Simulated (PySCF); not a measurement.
NO2, charge -1, singlet, geometry from GFN2-xTB (a state made from the parent by changing its charge); PySCF with R2SCAN/6-31G**.

Input for PySCF:
```python
from pyscf import gto, scf, dft

mol = gto.Mole()
mol.atom = '''
    O     1.084269   -0.211408   -0.000159
    N     0.004207    0.460245    0.011522
    O    -1.087950   -0.191307   -0.009923
'''
mol.basis = '6-31g**'
mol.charge = -1
mol.spin = 0
mol.verbose = 4
mol.build()

mf = dft.RKS(mol)
mf.xc = 'r2scan'
mf.diis = False
mf.max_cycle = 100
mf.kernel()
```

Question: What does PySCF print? Leave out banner, timings and long lists.

Answer: 
```
PySCF version 2.14.0

[INPUT] verbose = 4
[INPUT] num. atoms = 3
[INPUT] num. electrons = 24
[INPUT] charge = -1
[INPUT] spin (= nelec alpha-beta = 2S) = 0
[INPUT] symmetry False subgroup None
[INPUT] Mole.unit = angstrom
[INPUT] Symbol           X                Y                Z      unit          X                Y                Z       unit  Magmom
[...]
nuclear repulsion = 62.1873516087029
number of shells = 18
number of NR pGTOs = 81
number of NR cGTOs = 42
basis = 6-31g**
ecp = {}

******** <class 'pyscf.dft.rks.RKS'> ********
method = RKS
initial guess = minao
damping factor = 0
level_shift factor = 0
DIIS disabled
SCF conv_tol = 1e-09
SCF conv_tol_grad = None
SCF max_cycles = 100
direct_scf = True
direct_scf_tol = 1e-13
XC library pyscf.dft.libxc version 7.1.2
    S. Lehtola, C. Steigemann, M. J. T. Oliveira, and M. A. L. Marques,  SoftwareX 7, 1–5 (2018)
XC functionals = r2scan
    J. W. Furness, A. D. Kaplan, J. Ning, J. P. Perdew, and J. Sun,  J. Phys. Chem. Lett. 11, 8208–8215 (2020)
    J. W. Furness, A. D. Kaplan, J. Ning, J. P. Perdew, and J. Sun,  J. Phys. Chem. Lett. 11, 9248–9248 (2020)
    J. W. Furness, A. D. Kaplan, J. Ning, J. P. Perdew, and J. Sun,  J. Phys. Chem. Lett. 11, 8208–8215 (2020)
    J. W. Furness, A. D. Kaplan, J. Ning, J. P. Perdew, and J. Sun,  J. Phys. Chem. Lett. 11, 9248–9248 (2020)
radial grids:
    Treutler-Ahlrichs [JCP 102, 346 (1995); DOI:10.1063/1.469408] (M4) radial grids

becke partition: Becke, JCP 88, 2547 (1988); DOI:10.1063/1.454033
pruning grids: <function nwchem_prune>
grids dens level: 3
symmetrized grids: False
atomic radii adjust function: <function treutler_atomic_radii_adjust>
small_rho_cutoff = 0
Set gradient conv threshold to 3.16228e-05
Initial guess from minao.
tot grids = 42072
init E= -205.281108675151
[...]
cycle= 1 E= -204.811754944402  delta_E= 0.469  |g|= 1.07  |ddm|= 2.27
[...]
cycle= 2 E= -204.180622417204  delta_E= 0.631  |g|= 2.11  |ddm|= 1.87
[...]
cycle= 3 E= -202.640074346062  delta_E= 1.54  |g|= 3.25  |ddm|= 3.56
[...]
cycle= 4 E= -198.124536503172  delta_E= 4.52  |g|= 5.57  |ddm|= 8.32
[...]
cycle= 5 E= -193.587412788311  delta_E= 4.54  |g|= 5.44  |ddm|= 17.4
[...]
cycle= 6 E= -179.248946861257  delta_E= 14.3  |g|= 7.68  |ddm|= 25.6
[...]
cycle= 7 E= -189.697321877456  delta_E= -10.4  |g|=  5.9  |ddm|=   22
[...]
cycle= 8 E= -177.719054916828  delta_E=   12  |g|= 7.87  |ddm|= 23.8
[...]
cycle= 9 E= -189.536719041545  delta_E= -11.8  |g|= 5.91  |ddm|= 23.7
[...]
[...]
[...]
cycle= 69 E= -189.325340420387  delta_E= -12.2  |g|= 5.81  |ddm|= 21.8
[...]
cycle= 70 E= -177.147027197497  delta_E= 12.2  |g|=  7.6  |ddm|= 21.8
[...]
cycle= 71 E= -189.325340420387  delta_E= -12.2  |g|= 5.81  |ddm|= 21.8
[...]
cycle= 72 E= -177.147027197499  delta_E= 12.2  |g|=  7.6  |ddm|= 21.8
[...]
cycle= 73 E= -189.325340420387  delta_E= -12.2  |g|= 5.81  |ddm|= 21.8
[...]
cycle= 74 E= -177.147027197499  delta_E= 12.2  |g|=  7.6  |ddm|= 21.8
[...]
cycle= 75 E= -189.325340420388  delta_E= -12.2  |g|= 5.81  |ddm|= 21.8
[...]
cycle= 76 E= -177.147027197499  delta_E= 12.2  |g|=  7.6  |ddm|= 21.8
[...]
cycle= 77 E= -189.325340420388  delta_E= -12.2  |g|= 5.81  |ddm|= 21.8
[...]
cycle= 78 E= -177.147027197499  delta_E= 12.2  |g|=  7.6  |ddm|= 21.8
[...]
cycle= 79 E= -189.325340420387  delta_E= -12.2  |g|= 5.81  |ddm|= 21.8
[...]
cycle= 80 E= -177.147027197499  delta_E= 12.2  |g|=  7.6  |ddm|= 21.8
[...]
cycle= 81 E= -189.325340420388  delta_E= -12.2  |g|= 5.81  |ddm|= 21.8
[...]
cycle= 82 E= -177.147027197499  delta_E= 12.2  |g|=  7.6  |ddm|= 21.8
[...]
cycle= 83 E= -189.325340420387  delta_E= -12.2  |g|= 5.81  |ddm|= 21.8
[...]
cycle= 84 E= -177.147027197499  delta_E= 12.2  |g|=  7.6  |ddm|= 21.8
[...]
cycle= 85 E= -189.325340420387  delta_E= -12.2  |g|= 5.81  |ddm|= 21.8
[...]
cycle= 86 E= -177.147027197499  delta_E= 12.2  |g|=  7.6  |ddm|= 21.8
[...]
cycle= 87 E= -189.325340420387  delta_E= -12.2  |g|= 5.81  |ddm|= 21.8
[...]
cycle= 88 E= -177.147027197498  delta_E= 12.2  |g|=  7.6  |ddm|= 21.8
[...]
cycle= 89 E= -189.325340420387  delta_E= -12.2  |g|= 5.81  |ddm|= 21.8
[...]
cycle= 90 E= -177.147027197499  delta_E= 12.2  |g|=  7.6  |ddm|= 21.8
[...]
cycle= 91 E= -189.325340420388  delta_E= -12.2  |g|= 5.81  |ddm|= 21.8
[...]
cycle= 92 E= -177.147027197499  delta_E= 12.2  |g|=  7.6  |ddm|= 21.8
[...]
cycle= 93 E= -189.325340420388  delta_E= -12.2  |g|= 5.81  |ddm|= 21.8
[...]
cycle= 94 E= -177.147027197499  delta_E= 12.2  |g|=  7.6  |ddm|= 21.8
[...]
cycle= 95 E= -189.325340420387  delta_E= -12.2  |g|= 5.81  |ddm|= 21.8
[...]
cycle= 96 E= -177.147027197499  delta_E= 12.2  |g|=  7.6  |ddm|= 21.8
[...]
cycle= 97 E= -189.325340420388  delta_E= -12.2  |g|= 5.81  |ddm|= 21.8
[...]
cycle= 98 E= -177.147027197499  delta_E= 12.2  |g|=  7.6  |ddm|= 21.8
[...]
cycle= 99 E= -189.325340420388  delta_E= -12.2  |g|= 5.81  |ddm|= 21.8
[...]
cycle= 100 E= -177.147027197499  delta_E= 12.2  |g|=  7.6  |ddm|= 21.8
SCF not converged.
SCF energy = -177.147027197499
```

Convergence was not reached.
